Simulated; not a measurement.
An input meant for C₃H₉O₃Sm⁻ (charge -1, singlet; scaled by 1.12).

```yaml
crystal:
  periodic: [false, false, false]
  atoms:
    - {symbol: Sm, position_ang: [0.003494, -0.009028, -0.023918]}
    - {symbol: O, position_ang: [2.264101, 0.320247, 0.626605]}
    - {symbol: C, position_ang: [3.737274, 0.532274, 1.060291]}
    - {symbol: H, position_ang: [4.422944, 1.086465, 0.168758]}
    - {symbol: H, position_ang: [4.315603, -0.547000, 1.330791]}
    - {symbol: H, position_ang: [3.836973, 1.252222, 2.081957]}
    - {symbol: O, position_ang: [-1.065978, 1.571936, -1.438654]}
    - {symbol: C, position_ang: [-1.771783, 2.606782, -2.352012]}
    - {symbol: H, position_ang: [-1.485531, 2.450946, -3.562875]}
    - {symbol: H, position_ang: [-1.462393, 3.787577, -2.064845]}
    - {symbol: H, position_ang: [-3.021341, 2.539956, -2.272748]}
    - {symbol: O, position_ang: [-1.193476, -1.901165, 0.768618]}
    - {symbol: C, position_ang: [-1.966522, -3.136525, 1.297223]}
    - {symbol: H, position_ang: [-1.209332, -3.980244, 1.833278]}
    - {symbol: H, position_ang: [-2.580568, -3.742067, 0.387159]}
    - {symbol: H, position_ang: [-2.823489, -2.832353, 2.160372]}
basis:
  gaussian: {orbitals: def2-mTZVP}
total_charge: -1
hamiltonian: {xc: {name: wB97X-D}, pseudopotentials: {relativity: scalar}}
scf: {omitted_lower_state_checks: [starts]}
output: {forces: true}
```

```sh
$ dft run in.yaml --threads 4 --pin off --events-out ev --progress --plain --max-ram 6963MiB
```

It prints (some lines left out):

```
Error: YAML parse error: error: line 23 column 19: hamiltonian.xc: no functional is named "wB97X-D"; the names, which are not case-sensitive, are SVWN5, SPW92, PBE, PBE0, PBEsol, revPBE, revPBE0, RPBE, rPW86-PBE, HSE06, wPBEh, LC-wPBE, HISS, HF, BLYP, B3LYP, B3LYP5, BHLYP, CAM-B3LYP, r2SCAN, r2SCANh, r2SCAN0, r2SCAN50, B97, wB97, wB97X, wB97X-V, B97M-V, wB97M-V, B2PLYP, B2GP-PLYP, PBE0-DH, PBE-QIDH
21 |   gaussian: {orbitals: def2-mTZVP}
22 | total_charge: -1
23 | hamiltonian: {xc: {name: wB97X-D}, pseudopotentials: {relativity: scalar}}
24 | scf: {omitted_lower_state_checks: [starts]}
25 | output: {forces: true}
```

In this input the method's name isn't one that the program takes here. The program refused the input.

The run behind this (16 atoms in its input) lasted 0.05 s of wall time on 4 threads of Intel Xeon at 2.5 GHz. The host was shared, and the program was a development build.
